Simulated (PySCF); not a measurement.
The PySCF input:
```python
from pyscf import gto, scf, cc

mol = gto.M(
    atom='''
S     0.01164702   -0.00345740    0.31572720
O    -0.03156227    1.26296905   -0.30120014
O     0.00826823   -1.25605426   -0.33025426
''',
    basis='aug-cc-pvdz',
    charge=1,
    spin=1,
    verbose=4,
    max_memory=1800,
)

mf = scf.UHF(mol)
mf.kernel()

mycc = cc.CCSD(mf, frozen=7)
mycc.kernel()
et = mycc.ccsd_t()
print('E(CCSD(T)) = %.10f' % (mycc.e_tot + et))
```

Problem. Give the SCF-reference <S^2> at the level CCSD(T)/aug-cc-pVDZ (PySCF).

Solution. 0.798

Problem. What is the computed SCF-reference Mulliken (on the basis functions themselves) charges in atom order (CCSD(T)/aug-cc-pVDZ)?

Solution. S1 1.86, O2 -0.43, O3 -0.43

Problem. Predict the number of basis functions from CCSD(T)/aug-cc-pVDZ.

Solution. 73

Problem. What SCF-reference HOMO energy does CCSD(T)/aug-cc-pVDZ give?

Solution. -22.18 eV

Problem. What is the computed nuclear repulsion energy (CCSD(T)/aug-cc-pVDZ)?

Solution. 109.5631 Eh

Problem. What MP2 correlation energy does CCSD(T)/aug-cc-pVDZ give?

Solution. -0.5388 Eh

These values belong to the state on which the SCF converged, which isn't shown to be the lowest.
